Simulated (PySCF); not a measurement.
- geometry: GFN2-xTB
- shieldings: GIAO PBE0/pcSseg-1
- program: PySCF
- one conformer, no solvent model, one averaged value for each set of equivalent atoms, relativity neglected

δ = σ(ref) − σ, references computed at the same level: TMS for ¹H (31.72 ppm), ¹³C (186.93 ppm). Acid and N–H amide carbonyl carbons lie up to 10 ppm further downfield in solution (hydrogen bonding). Shifts are as computed. Against solution values, carbons near 30 ppm lie about +3 ppm off and those near 130 ppm about +5 ppm; carbons on Cl a further +6 ppm. Of 1211 compounds with measured shifts, 218 miss one by over three times the rms of a fit or turn the order of signals round; such compounds aren't used in these exercises. Carbons bonded to Cl come out too deshielded. OH and NH positions are gas-phase values without hydrogen bonding to other molecules.

Question: Order these molecules by the shift of their most shielded carbon-bound hydrogen, lowest δ first.
A. CNC(C)=O
B. C#C[SiH2][C@H](C)/C(C#N)=C/F
C. F/C=C(/F)CF

Answer: B (1.43 ppm, hydrogen on a methyl carbon), A (1.84 ppm, hydrogen on a methyl carbon α to a carbonyl), C (5.49 ppm, hydrogen on an allylic sp3 CH2 bonded to F).

Question: Order these molecules by the shift of their most shielded carbon, lowest δ first.
A. C#C[SiH2][C@H](C)/C(C#N)=C/F
B. F/C=C(/F)CF
C. C[C@]1(Cl)C=CC1
D. CNC(C)=O

Answer: A (16.8 ppm, methyl carbon), D (24.0 ppm, methyl carbon α to a carbonyl), C (31.4 ppm, methyl carbon), B (78.8 ppm, allylic sp3 CH2 bonded to F).

Question: How many ¹³C and ¹H signals does each give (equivalence by symmetry and fast rotation, but not about amide C–N or C=N bonds)? `C[C@]1(Cl)C=CC1`, `CNC(C)=O`, `F/C=C(/F)CF`, `C#C[SiH2][C@H](C)/C(C#N)=C/F`

Answer: C[C@]1(Cl)C=CC1: 5 C, 5 H; CNC(C)=O: 3 C, 3 H; F/C=C(/F)CF: 3 C, 2 H; C#C[SiH2][C@H](C)/C(C#N)=C/F: 7 C, 6 H.

Cost: 4 timed runs behind this (PBE0/pcSseg-1 NMR shielding; inputs of 9 to 18 atoms) took 8.3 to 21 s of wall time each, on one thread of AMD EPYC 9R45 or Arm Neoverse V1 (where recorded). Some hosts were shared with other jobs.
